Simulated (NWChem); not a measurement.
```json
[
 {"": "A", "SMILES": "C(C)#[N]->[CuH]", "formula": "C2H4CuN", "geometry optimised at": "PBE0/def2-SVP"},
 {"": "B", "SMILES": "F/C=C\\C[SiH3]", "formula": "C3H7FSi", "geometry optimised at": "PBE0/def2-SVP"},
 {"": "C", "SMILES": "[OH][Ge][NH2]", "formula": "GeNH3O, singlet", "geometry optimised at": "B3LYP/6-31G* (spherical d)"},
 {"": "D", "SMILES": "[NH2][GeH3]", "formula": "GeNH5", "geometry optimised at": "PBE-D3(BJ)/def2-SVP"}
]
```

### Question
Rank by dipole moment, lowest first, as NWChem gives it at PBE0/STO-3G. Flexible species stand in one conformer each, which need not be the lowest.

### Answer
B (0.43 D), D (1.40 D), C (2.60 D), A (8.23 D)
